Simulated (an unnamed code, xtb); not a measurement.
## Relative energy of two structures of C2H5AlF+

Structure X: a singlet given by its coordinates. Structure Y: a singlet given by its coordinates. Both are isolated ions in the gas phase, relaxed with B3LYP-D3(BJ)/def2-SVP.

X (Å):

```xyz
9

C    -1.8625   -0.8539   -0.5532
C    -1.0673   -1.4551    0.3724
Al   -0.6304    0.5312    1.2466
F     0.1015    1.4300    0.0874
H    -1.4425   -0.3797   -1.4492
H    -2.9531   -0.8190   -0.4315
H    -1.4961   -2.0077    1.2190
H     0.0068   -1.6017    0.1623
H    -0.9502    0.6093    2.7580
```

Close contacts (Å): C1–C2 1.36, C2–Al3 2.21, Al3–F4 1.64, C1–H5 1.10, C1–H6 1.10, C2–H7 1.10, C2–H8 1.10, Al3–H9 1.55.

Y (Å):

| atom | x (Å) | y (Å) | z (Å) |
| --- | --- | --- | --- |
| C | -1.4340 | -0.0990 | -0.0233 |
| C | -0.8758 | -0.0506 | 1.4092 |
| Al | -1.2809 | -1.8195 | -0.9154 |
| F | -1.1396 | -3.2699 | -1.6370 |
| H | -0.9225 | 0.6033 | -0.7063 |
| H | -2.5136 | 0.1320 | -0.0703 |
| H | -1.3999 | -0.7363 | 2.0900 |
| H | 0.2022 | -0.2620 | 1.4498 |
| H | -1.0263 | 0.9722 | 1.7902 |

Close contacts (Å): C1–C2 1.54, C1–Al3 1.94, Al3–F4 1.63, C1–H5 1.11, C1–H6 1.11, C2–H7 1.10, C2–H8 1.10, C2–H9 1.10.

Task: Which of the two would you expect CCSD(T)/def2-TZVP electronic energies to favour?

Result: Structure Y; the calculation gives E(Y) − E(X) = −29.3 kJ/mol.

The same difference at several levels:

| level | geometry | E(Y) − E(X) (kJ/mol) | departure from the last row (kJ/mol) | job, with rough time for the two |
| --- | --- | --- | --- | --- |
| B3LYP-D3(BJ)/def2-SVP | B3LYP-D3(BJ)/def2-SVP | −39.1 | −9.8 | optimisation, 1.7 min |
| HF/def2-TZVP | B3LYP-D3(BJ)/def2-SVP | −8.8 | +20.5 | part of the CCSD(T) run |
| MP2/def2-TZVP | B3LYP-D3(BJ)/def2-SVP | −40.9 | −11.7 | part of the CCSD(T) run |
| CCSD(T)/def2-TZVP | B3LYP-D3(BJ)/def2-SVP | −29.3 |  | single point, 72 s |

The levels shown agree on the order. The largest departure from CCSD(T)/def2-TZVP is that of HF/def2-TZVP, 20.5 kJ/mol. Levels run at GFN2-xTB geometries aren't shown.

With harmonic frequencies from B3LYP-D3(BJ)/def2-SVP (ideal gas, rigid rotor, one conformer each, 298.15 K, 1 atm): on the last row, ΔE + ΔZPE = −16.1 kJ/mol. A mode under 50 cm⁻¹ makes harmonic enthalpies and free energies unreliable, so none is given.

The correlated steps freeze 8 core orbitals. Codes used: unnamed code; the last row on 2 threads of Intel(R) Xeon(R) Processor @ 2.50GHz (Skylake/Cascade Lake) on a shared host.

Timing: 12 timed runs behind this (inputs of 9 atoms), on 2 threads of Intel Xeon at 2.5 GHz (Skylake/Cascade Lake). The machines were shared, and the unnamed code was a development build.
